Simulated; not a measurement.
Correlation energies from several functionals, in hartree. Species: Pd [Kr] 4d10; Ca2+ [Ar]. Method: non-relativistic Kohn-Sham, LDA (Slater exchange, Perdew-Wang correlation), spin-polarised, spherical densities, point nucleus; computed with a radial shooting solver on a logarithmic mesh with Libxc functionals. Every spin shell is full or empty, so the densities are truly spherical. Functionals are evaluated on that one density, not self-consistently.

functional       Pd      Ca2+
PW92        -4.3410   -1.5123
VWN5        -4.3601   -1.5193
PZ          -4.3389   -1.5095
Wigner      -2.4561  -0.94677
LYP         -2.3160  -0.78880
P86         -2.7336  -0.84162
OP (B88)    -2.2470  -0.76794
SCAN        -2.4197  -0.72459
B95         -2.9213  -0.87844

Run times: of two timed runs behind this, the shorter took 0.19 s of wall time and the longer 0.3 s, on one thread (processor not recorded).
